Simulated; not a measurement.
Ionisation ladder of copper, from Cu XXIII to Cu XXIX. Each ion is in the ground configuration listed by NIST, and IE = E(next ion) - E(this ion), with E = 0 for the bare nucleus. Method: scalar-relativistic Kohn-Sham, BLYP, spin-polarised, spherical densities, finite nucleus; open shells are filled with parallel spins first; Fermi nuclear charge, rms radius 3.8823 fm; computed with a radial shooting solver on a logarithmic mesh with Libxc functionals.

species,configuration,E (hartree),"IE, Delta-SCF (eV)",-e(HOMO) (eV),HOMO,<r> HOMO (bohr),"IE, NIST (eV)",kind,error (eV)
Cu XXIII,[He] 2s2 2p3,-1258.61145,2061.5,2003.5,2p up,0.192,2044,semi-emp.,+17.5
Cu XXIV,[He] 2s2 2p2,-1182.85341,2178.4,2120.2,2p up,0.189,2179,semi-emp.,-1.0
Cu XXV,[He] 2s2 2p1,-1102.79812,2294.5,2237.1,2p up,0.186,2307,semi-emp.,-12.8
Cu XXVI,[He] 2s2,-1018.47850,2476.6,2433.6,2s,0.215,2479,semi-emp.,-2.5
Cu XXVII,[He] 2s1,-927.46511,2591.3,2546.9,2s up,0.213,2587.0,theory,+4.4
Cu XXVIII,[He],-832.23554,11074.7,10894.5,1s,0.0517,11062.4,theory,+12.3
Cu XXIX,1s1,-425.24651,11571.5,11387.4,1s up,0.0510,11567.6,theory,+3.9

Reference values: NIST Atomic Spectra Database (exp. = measured, semi-emp. = semi-empirical, theory = theoretical value adopted there). Errors are taken from the NIST values before rounding. The ionisation energy per charge of the ion left behind rises most, in proportion, at Cu XXVIII ([He]), from 95.975 to 395.53 eV. Against the entries that are not theoretical the mean signed error is 0.0 % and the largest +0.9 %. Open shells are spherical and high-spin; term and fine-structure splittings are not resolved.

Time and hardware: 7 timed runs behind this took 0.04 to 0.1 s of wall time each (median 0.07 s), on one thread (processor not recorded).
